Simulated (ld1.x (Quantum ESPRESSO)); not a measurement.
# Building the TM potential for Pu (PBE, scalar-relativistic).

* Element: plutonium
* Generator: ld1.x (Quantum ESPRESSO) 7.5
* Type: norm-conserving Troullier–Martins (Kleinman–Bylander form)
* Functional: PBE
* Relativity: scalar-relativistic
* Frozen core: [Xe] 4f14 5d10
* Valence charge: 16
* Reference configuration: 5f6 6s2 6p6 6d0 7s2 7p0
* Partial waves: 6s (bound): rc 1.75 bohr; 6p (bound): rc 2.85 bohr; 5f (bound): rc 1.65 bohr; 6d (bound, empty): rc 3.70 bohr
* Local potential: the d channel
* Core correction: a·sin(br)/r model core inside 1.25 bohr

Occupied shells without a wave of their own: 7s. They enter only through the test configuration that unscreens the potential, and ld1.x also counts them in the model core charge.

All-electron outer shells of the reference configuration (PBE, scalar-relativistic, ld1.x):

```csv
shell,level (eV),outermost node (bohr),outermost maximum (bohr)
5p,-223.00,0.39,0.67
5d,-105.97,0.41,0.76
6s,-49.01,0.75,1.29
6p,-22.38,0.85,1.56
7s,-3.85,1.69,3.47
5f,-1.97,0.42,0.99
6d,-1.32,1.03,2.48
7p,-0.96,2.19,5.18
```

(1) Does the generator finish with these settings?

Results:

(1) No. ld1.x (Quantum ESPRESSO) 7.5 stopped with "run_pseudo: Errors in PS-KS equation": the pseudo-atom solver did not find the valence states with the expected number of nodes, which is the usual sign of a ghost state. Before that it printed "Warning: n=4, l=3 expected 0 nodes, found 1".

Timing: the run behind this lasted 1.3 s of wall time on one thread (processor not recorded).
